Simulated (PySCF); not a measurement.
Isomers of C5H5F3, mass 122.034 u with the commonest isotopes. The calculation used CAM-B3LYP/def2-SVPD in PySCF (dipole) on a GFN2-xTB geometry, gas phase. One conformer each, none proved a minimum here; rigid rotors.

Question: Order these by out-of-plane moment Σ m c² = (Ia + Ib − Ic)/2, largest first.
A. `[F:1][C:2]([F:3])=[C:4]([F:5])[CH:6]1[CH2:7][CH2:8]1` with C2–C4–C6–C7 146°
B. `C=C1C[C@H]1C(F)(F)F`
C. `CC#CCC(F)(F)F`
D. `[CH2:1]=[C:2]1[C@@H:3]([F:4])[C@@H:5]([F:6])[C@H:7]1[F:8]` with C1–C2–C3–F4 38°, C2–C3–C5–F6 -100°, C3–C5–C7–F8 -133°, C1–C2–C7–C5 -157°

Answer: B (48.78 u·Å²), C (47.15 u·Å²), D (31.74 u·Å²), A (19.73 u·Å²).

Question: Order these by radius of gyration √(Σ m r²/M), smallest first.
A. `CC#CCC(F)(F)F`
B. `[CH2:1]=[C:2]1[C@@H:3]([F:4])[C@@H:5]([F:6])[C@H:7]1[F:8]` with C1–C2–C3–F4 38°, C2–C3–C5–F6 -100°, C3–C5–C7–F8 -133°, C1–C2–C7–C5 -157°
C. `[F:1][C:2]([F:3])=[C:4]([F:5])[CH:6]1[CH2:7][CH2:8]1` with C2–C4–C6–C7 146°
D. `C=C1C[C@H]1C(F)(F)F`

Answer: B (1.809 Å), D (1.842 Å), C (1.997 Å), A (2.148 Å).

Question: Order these by rotational constant C, smallest first.
A. `[F:1][C:2]([F:3])=[C:4]([F:5])[CH:6]1[CH2:7][CH2:8]1` with C2–C4–C6–C7 146°
B. `C=C1C[C@H]1C(F)(F)F`
C. `CC#CCC(F)(F)F`

Answer: C (979.9 MHz), A (1082 MHz), B (1383 MHz).

```json
{"SMILES": "FC(F)=C(F)C1CC1", "point group": "Cs", "Ia (u·Å²)": "126.44", "Ib (u·Å²)": "379.94", "Ic (u·Å²)": "466.92", "κ": "-0.83", "μa (D)": "2.11", "μb (D)": "1.08", "μc (D)": "0.00"}
{"SMILES": "CC#CCC(F)(F)F", "point group": "–", "Ia (u·Å²)": "105.71", "Ib (u·Å²)": "504.33", "Ic (u·Å²)": "515.74", "κ": "-0.99", "μa (D)": "2.31", "μb (D)": "1.42", "μc (D)": "0.00"}
{"SMILES": "C=C1C[C@H]1C(F)(F)F", "point group": "C1", "Ia (u·Å²)": "140.34", "Ib (u·Å²)": "322.72", "Ic (u·Å²)": "365.50", "κ": "-0.83", "μa (D)": "2.40", "μb (D)": "0.98", "μc (D)": "0.77"}
{"SMILES": "C=C1[C@@H](F)[C@@H](F)[C@H]1F", "point group": "Cs", "Ia (u·Å²)": "197.27", "Ib (u·Å²)": "233.78", "Ic (u·Å²)": "367.58", "κ": "0.33", "μa (D)": "0.00", "μb (D)": "1.74", "μc (D)": "3.21"}
```

Cost: 4 timed runs behind this (TDDFT CAM-B3LYP/def2-SVPD; inputs of 13 atoms) took 32 s to 1.7 min of wall time each, on one thread of Arm Neoverse N1 or Intel Xeon at 2.5 GHz (where recorded). Some hosts were shared, so the times are rough.
